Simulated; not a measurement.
Values are calculated unless marked as measured or tabulated.
Species: Es. Configuration: [Rn] 5f11 7s2 (the NIST ground configuration).

Level of theory: scalar-relativistic Kohn-Sham, PBEsol, spin-polarised, spherical densities, finite nucleus; open shells are filled with parallel spins first (spin-orbit coupling, left out, can overturn this in heavy ions); Fermi nuclear charge, rms radius 5.85 fm (estimated from 0.836 A^(1/3) + 0.57 fm); hard spherical wall at 2 bohr (a radial shooting solver on a logarithmic mesh with Libxc functionals).

Energy parts (Ry):
total: -67523.3759
kinetic: 82297.7398
electron-nucleus: -174211.2448
Hartree: 25466.4216
exchange-correlation: -1076.2925

Orbitals (lengths in bohr, moments of r in powers of bohr; r(max) is where P^2 peaks):
| orbital | occ. | eigenvalue (Ry) | <r> | r(max) | <r^4> | <1/r> |
|---|---|---|---|---|---|---|
| 1s down | 1 | -10205.35 | 0.01220 | 0.007068 | 1.313e-07 | 140.8 |
| 1s up | 1 | -10205.35 | 0.01220 | 0.007068 | 1.313e-07 | 140.8 |
| 2s up | 1 | -1958.723 | 0.05116 | 0.04298 | 0.00001730 | 33.24 |
| 2s down | 1 | -1958.722 | 0.05116 | 0.04298 | 0.00001730 | 33.24 |
| 2p up | 3 | -1580.942 | 0.04873 | 0.03757 | 0.00001708 | 26.55 |
| 2p down | 3 | -1580.940 | 0.04873 | 0.03757 | 0.00001708 | 26.55 |
| 3s up | 1 | -501.1124 | 0.1323 | 0.1223 | 0.0006086 | 12.16 |
| 3s down | 1 | -501.0819 | 0.1323 | 0.1223 | 0.0006086 | 12.16 |
| 3p up | 3 | -397.9934 | 0.1382 | 0.1270 | 0.0007712 | 10.31 |
| 3p down | 3 | -397.9610 | 0.1382 | 0.1270 | 0.0007712 | 10.31 |
| 3d up | 5 | -318.2725 | 0.1263 | 0.1042 | 0.0006022 | 9.472 |
| 3d down | 5 | -318.2467 | 0.1263 | 0.1042 | 0.0006022 | 9.472 |
| 4s up | 1 | -128.3212 | 0.2844 | 0.2714 | 0.01188 | 5.327 |
| 4s down | 1 | -128.3005 | 0.2844 | 0.2714 | 0.01188 | 5.326 |
| 4p up | 3 | -94.76484 | 0.3097 | 0.2938 | 0.01720 | 4.587 |
| 4p down | 3 | -94.74708 | 0.3097 | 0.2938 | 0.01720 | 4.587 |
| 4d up | 5 | -64.43443 | 0.3203 | 0.2964 | 0.02123 | 4.137 |
| 4d down | 5 | -64.41469 | 0.3203 | 0.2964 | 0.02122 | 4.137 |
| 4f up | 7 | -33.52834 | 0.3110 | 0.2539 | 0.02205 | 3.796 |
| 4f down | 7 | -33.49827 | 0.3110 | 0.2539 | 0.02202 | 3.796 |
| 5s up | 1 | -25.02426 | 0.5823 | 0.5549 | 0.2019 | 2.442 |
| 5s down | 1 | -24.93197 | 0.5817 | 0.5546 | 0.2011 | 2.445 |
| 5p up | 3 | -14.45837 | 0.6644 | 0.6226 | 0.3530 | 2.064 |
| 5p down | 3 | -14.34186 | 0.6637 | 0.6220 | 0.3517 | 2.067 |
| 5d up | 5 | -4.39408 | 0.7789 | 0.7008 | 0.6985 | 1.704 |
| 5d down | 5 | -4.26089 | 0.7783 | 0.6999 | 0.6978 | 1.706 |
| 6s up | 1 | 0.50766 | 1.160 | 1.171 | 2.659 | 1.127 |
| 6s down | 1 | 0.62571 | 1.162 | 1.173 | 2.670 | 1.124 |
| 6p up | 3 | 3.79551 | 1.234 | 1.311 | 3.343 | 1.059 |
| 6p down | 3 | 3.89772 | 1.236 | 1.313 | 3.355 | 1.056 |
| 5f up | 7 | 4.74839 | 0.9925 | 0.8855 | 1.702 | 1.259 |
| 5f down | 4 | 4.88331 | 0.9937 | 0.8853 | 1.712 | 1.258 |
| 6d up | 0 | 8.04531 | 1.257 | 1.427 | 3.829 | 1.082 |
| 6d down | 0 | 8.13405 | 1.258 | 1.428 | 3.839 | 1.081 |
| 6f up | 0 | 13.90788 | 1.170 | 1.528 | 3.667 | 1.226 |
| 6f down | 0 | 13.99494 | 1.170 | 1.529 | 3.666 | 1.228 |
| 7s up | 1 | 14.31123 | 1.230 | 1.602 | 4.100 | 1.226 |
| 7s down | 1 | 14.40169 | 1.230 | 1.603 | 4.097 | 1.226 |
| 7p up | 0 | 18.74669 | 1.209 | 1.642 | 4.010 | 1.251 |
| 7p down | 0 | 18.83885 | 1.208 | 1.642 | 4.006 | 1.252 |

The highest occupied level is 7s down at 195.94 eV. The configuration is held as typed, so some empty levels lie below it. The pressure on the wall is 34000 GPa. The density falls to 0.001 e/bohr^3 at r = 1.98 bohr. Summed over all electrons, <r^2> = 43.05 bohr^2, which gives a Langevin (diamagnetic) susceptibility term of -34.1 x 10^-6 cm^3/mol. The spin density at the nucleus is -29.16 e/bohr^3 (1s 0.07, 2s -2.36, 3s -13.63, 4s 11.96, 5s -46.16, 6s 23.66, 7s -2.70).

Timing: the calculation behind this took 0.32 s on one thread (processor not recorded).
